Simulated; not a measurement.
Frontier orbitals of `N#[C][Ge]([F])([F])[Cl]`.

Total charge 0; spin multiplicity 1. Correlated methods include outer-core shells of Ge, which these sets cover unevenly. Scalar relativity is left out up to krypton. The geometry is a stationary point of PBE0-D4/def2-TZVP. Basis def2-TZVPP.

```tsv
functional	HOMO (eV)	LUMO (eV)
B3LYP	-10.36	-1.95
```

Task: Give HOMO and LUMO (eV) with LDA (SPW92), PBE, revPBE, BLYP, r2SCAN, B97M-V, PBE0, r2SCANh, r2SCAN0, HSE06 (plane-wave form), BHLYP, CAM-B3LYP, LC-ωPBE, ωB97X-V, ωB97M-V, HF. (Best estimate.)

Result: The calculation gave: 
| functional | HOMO | LUMO |
| --- | --- | --- |
| LDA (SPW92) | -9.32 | -3.02 |
| PBE | -9.14 | -2.67 |
| revPBE | -9.07 | -2.53 |
| BLYP | -8.98 | -2.61 |
| r2SCAN | -9.55 | -2.45 |
| B97M-V | -9.60 | -2.33 |
| PBE0 | -10.66 | -1.65 |
| r2SCANh | -10.10 | -2.08 |
| r2SCAN0 | -10.92 | -1.54 |
| HSE06 (plane-wave form) | -10.25 | -2.03 |
| BHLYP | -11.99 | -0.60 |
| CAM-B3LYP | -12.08 | -0.54 |
| LC-ωPBE | -13.55 | 0.72 |
| ωB97X-V | -13.12 | 0.62 |
| ωB97M-V | -12.96 | 0.53 |
| HF | -14.03 | 2.10 |

B3LYP here is the variant with VWN-RPA as its local correlation; programs differ in this. LC-ωPBE has ω = 0.4 bohr⁻¹. Positive LUMOs are unbound and depend on the basis.

Wall times of runs on this molecule (6 atoms): PBE0-D4/def2-TZVPP single point, 1.5 s; B97M-V/def2-TZVPP single point, 2.5 s; wB97X-V/def2-TZVPP single point, 3.2 s; wB97M-V/def2-TZVPP single point, 4.6 s; PBE0-D4/def2-TZVP relaxation, 12 s; PBE0-D4/def2-TZVP vibrational analysis, 58 s. They ran on 4 threads of Intel Xeon 6975P-C. The hosts were shared, and the program was a development build.
